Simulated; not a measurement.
## MP2, SCS-MP2 and SOS-MP2 from spin components

System: C2H10AlN, singlet, geometry from GFN2-xTB (such geometries of metal compounds can be far from the true shape). Level: MP2/def2-SVPD. Sums are taken with unrounded values, so a last digit can differ.

Input for the program:
Input:
```yaml
crystal:
  periodic: [false, false, false]
  atoms:
    - {symbol: Al, position_ang: [-0.35965977, -0.16900647, 0.33181448]}
    - {symbol: H, position_ang: [-1.42857401, -1.31566271, 0.40011592]}
    - {symbol: C, position_ang: [1.31831446, -0.47301281, 1.38029797]}
    - {symbol: H, position_ang: [1.49701134, -1.53758624, 1.57411225]}
    - {symbol: H, position_ang: [1.26986571, -0.00211851, 2.36838485]}
    - {symbol: H, position_ang: [2.23734175, -0.08981703, 0.91999008]}
    - {symbol: C, position_ang: [-1.05830571, 1.65354836, -0.11262082]}
    - {symbol: H, position_ang: [-1.24422325, 2.24744750, 0.78911246]}
    - {symbol: H, position_ang: [-2.02118002, 1.61043430, -0.63590600]}
    - {symbol: H, position_ang: [-0.40075290, 2.27070726, -0.73717882]}
    - {symbol: N, position_ang: [0.29417242, -0.76940404, -1.56426518]}
    - {symbol: H, position_ang: [-0.50339854, -0.73926818, -2.19156844]}
    - {symbol: H, position_ang: [0.60681417, -1.73266851, -1.49416739]}
    - {symbol: H, position_ang: [1.04341332, -0.21176877, -1.96268975]}
basis:
  gaussian:
    orbitals: def2-SVPD
magnetization: {spin_polarized: false}
correlation: {method: mp2}
```

It gave an SCF energy of -377.791068 Eh, a same-spin correlation energy of -0.126904 Eh and an opposite-spin one of -0.460933 Eh.

Problem. Work out the MP2, SCS-MP2 (6/5 and 1/3) and SOS-MP2 (1.3 and 0) correlation and total energies.

Solution. MP2: -0.460933 + (-0.126904) = -0.587837 Eh, total -378.378905 Eh, as the program printed. SCS-MP2: 1.2 × (-0.460933) + (-0.126904)/3 = -0.595421 Eh, total -378.386489 Eh. SOS-MP2: 1.3 × (-0.460933) = -0.599212 Eh, total -378.390280 Eh. Opposite spins carry 78 % of the MP2 correlation; same-spin pairs are already kept apart by exchange.
